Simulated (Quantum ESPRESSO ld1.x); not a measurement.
The numbers below are computed, except where a source is named.
Es, configuration [Rn] 5f11 7s1 7p1 (not the ground configuration).

Code: ld1.x of Quantum ESPRESSO 7.5. Model: Dirac Kohn-Sham, PBE, spin-unpolarised, spherical densities, point nucleus; open shells fill j = l - 1/2 first.

Energy parts (Ry):
total: -68014.07
kinetic: 87539.35
electron-nucleus: -179534.54
Hartree: 25082.36
exchange-correlation: -1101.23

Orbitals (lengths in bohr, moments of r in powers of bohr):
| orbital | occ. | eigenvalue (Ry) | <r^2> |
|---|---|---|---|
| 1s1/2 | 2 | -10214.3 | 0.0002104 |
| 2s1/2 | 2 | -1962.68 | 0.003063 |
| 2p1/2 | 2 | -1895.74 | 0.002076 |
| 2p3/2 | 4 | -1487.25 | 0.003234 |
| 3s1/2 | 2 | -506.675 | 0.01990 |
| 3p1/2 | 2 | -476.465 | 0.01775 |
| 3p3/2 | 4 | -380.522 | 0.02380 |
| 3d3/2 | 4 | -334.567 | 0.01768 |
| 3d5/2 | 6 | -316.026 | 0.01926 |
| 4s1/2 | 2 | -134.409 | 0.09092 |
| 4p1/2 | 2 | -120.552 | 0.08994 |
| 4p3/2 | 4 | -94.6266 | 0.1158 |
| 4d3/2 | 4 | -73.1772 | 0.1130 |
| 4d5/2 | 6 | -68.5581 | 0.1209 |
| 4f5/2 | 6 | -40.2963 | 0.1101 |
| 4f7/2 | 8 | -39.0218 | 0.1137 |
| 5s1/2 | 2 | -30.7489 | 0.3737 |
| 5p1/2 | 2 | -25.0940 | 0.3997 |
| 5p3/2 | 4 | -18.4477 | 0.5156 |
| 5d3/2 | 4 | -10.2819 | 0.6272 |
| 5d5/2 | 6 | -9.29892 | 0.6754 |
| 6s1/2 | 2 | -4.34100 | 1.832 |
| 6p1/2 | 2 | -2.68139 | 2.310 |
| 6p3/2 | 4 | -1.67117 | 3.335 |
| 5f5/2 | 6 | -0.48196 | 1.627 |
| 7s1/2 | 1 | -0.35267 | 16.50 |
| 5f7/2 | 5 | -0.35149 | 1.802 |
| 7p1/2 | 1 | -0.14015 | 31.20 |
| 7p3/2 | 0 | -0.09226 | 45.73 |

The highest occupied level is 7p1/2 at -1.907 eV. Summed over all electrons, <r^2> = 102.2 bohr^2, which gives a Langevin (diamagnetic) susceptibility term of -81 x 10^-6 cm^3/mol.

Run time: the calculation behind this needed 0.95 s of wall time on one thread (processor not recorded).
